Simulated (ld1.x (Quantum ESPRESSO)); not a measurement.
# PBEsol ultrasoft dataset for Cm, scalar-relativistic all-electron reference.

| Quantity | Value |
| --- | --- |
| Element | Cm |
| Generator | ld1.x (Quantum ESPRESSO) 7.5 |
| Type | ultrasoft |
| Functional | PBEsol |
| Relativity | scalar-relativistic |
| Frozen core | [Xe] 4f14 5d10 |
| Valence charge | 18 |
| Reference configuration | 5f7 6s2 6p6 6d1 7s2 7p0 |
| Partial waves | 6s (bound): rcut 2.25, rcutus 2.40 bohr; 7s (bound): rcut 2.25, rcutus 2.40 bohr; 6p (bound): rcut 2.85, rcutus 3.35 bohr; 7p (bound, empty): rcut 2.85, rcutus 3.35 bohr; 6d (bound): rcut 3.55, rcutus 3.75 bohr; 6d channel at 0.55 Ry: rcut 3.55, rcutus 3.75 bohr; 5f (bound): rcut 1.15, rcutus 1.40 bohr; 5f channel at 0.75 Ry: rcut 1.15, rcutus 1.40 bohr |
| Local potential | all-electron potential smoothed inside 2.65 bohr (lloc = -1) |
| Core correction | none |
| Augmentation charge | built from norm-conserving waves at rcut, not smoothed further |

All-electron outer shells of the reference configuration (PBEsol, scalar-relativistic, ld1.x):

| shell | level (eV) | outermost node (bohr) | outermost maximum (bohr) |
| --- | --- | --- | --- |
| 5p | -247.39 | 0.38 | 0.65 |
| 5d | -120.98 | 0.40 | 0.73 |
| 6s | -56.11 | 0.72 | 1.23 |
| 6p | -25.98 | 0.82 | 1.49 |
| 5f | -6.81 | 0.40 | 0.91 |
| 7s | -4.56 | 1.60 | 3.23 |
| 6d | -2.03 | 0.98 | 2.25 |
| 7p | -1.08 | 2.06 | 4.76 |

**Question.** Does this generation succeed?

**Answer.** No. ld1.x (Quantum ESPRESSO) 7.5 stopped with "run_pseudo: Errors in PS-KS equation": the pseudo-atom solver did not find the valence states with the expected number of nodes, which is the usual sign of a ghost state. Before that it printed "Warning: n=1, l=0 expected 0 nodes, found 1".

The calculation behind this lasted 0.93 s of wall time on one thread (processor not recorded).
